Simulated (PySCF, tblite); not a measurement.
Isomers of C6H13Si (doublet state), one GFN2-xTB conformer each. Single-point energies are computed at B3LYP/pcH-1 (PySCF, gas phase, no added dispersion term), electronic only. GFN2-xTB treats the open shell by occupation alone, and not every SCF solution was tested for stability.

**Question.** Rank them by B3LYP/pcH-1 energy, lowest first (kcal/mol).
A. `[CH2:1][C@@H:2]1[CH2:3][CH2:4][Si@H:5]([CH3:6])[CH2:7]1` (doublet state) with H–C1–C2–C3 -149° and 41°, C1–C2–C3–C4 -174°, C2–C3–C4–Si5 38°, C3–C4–Si5–C6 105°, C4–Si5–C7–C2 -15°
B. `[CH3:1][C@H:2]1[CH2:3][CH2:4][Si:5]([CH3:6])[CH2:7]1` (doublet state) with C1–C2–C3–C4 176°, C2–C3–C4–Si5 -41°, C3–C4–Si5–C6 -100°, C4–Si5–C7–C2 10°
C. `[CH3:1][C@@H:2]1[CH2:3][CH:4][Si@H:5]([CH3:6])[CH2:7]1` (doublet state) with C1–C2–C3–C4 -162°, C2–C3–C4–Si5 16°, C3–C4–Si5–C6 126°, C4–Si5–C7–C2 -27°
D. `[CH3:1][C:2]1[CH2:3][CH2:4][Si@H:5]([CH3:6])[CH2:7]1` (doublet state) with C1–C2–C3–C4 105°, C2–C3–C4–Si5 31°, C3–C4–Si5–C6 109°, C4–Si5–C7–C2 -16°

**Answer.** B (0.0), C (5.9), D (6.2), A (11.9).

Neighbours under 5.0 kcal/mol apart (C[C@@H]1C[CH][Si@H](C)C1 and C[C]1CC[Si@H](C)C1) can change places with a better method, another conformer or zero-point energy. GFN2-xTB itself gives, in the same order: 0.0, 9.3, 9.7, 18.4. Both levels put the same isomer lowest; measured from each level's own lowest isomer, the values differ by up to 6.5 kcal/mol ([CH2][C@@H]1CC[Si@H](C)C1: 18.4 against 11.9).

**Question.** What happens when harmonic zero-point energies from GFN2-xTB frequencies are added?

**Answer.** 
| SMILES | ZPE (kcal/mol) | electronic (kcal/mol) | with ZPE (kcal/mol) |
| --- | --- | --- | --- |
| C[C@H]1CC[Si](C)C1 | 110.1 | 0.0 | 0.0 |
| C[C@@H]1C[CH][Si@H](C)C1 | 106.6 | 5.9 | 2.4 |
| C[C]1CC[Si@H](C)C1 | 106.1 | 6.2 | 2.1 |
| [CH2][C@@H]1CC[Si@H](C)C1 | 105.8 | 11.9 | 7.6 |

The zero-point energies span 4.3 kcal/mol. The lowest isomer stays, but the order above it changes.

Wall time of the runs with 20 atoms in the input: PySCF (4 runs), 87 s to 2.2 min each. They ran on one thread of Arm Neoverse V1 or Arm Neoverse V2. The times give a sense of scale. The hosts were shared, so the times are rough.
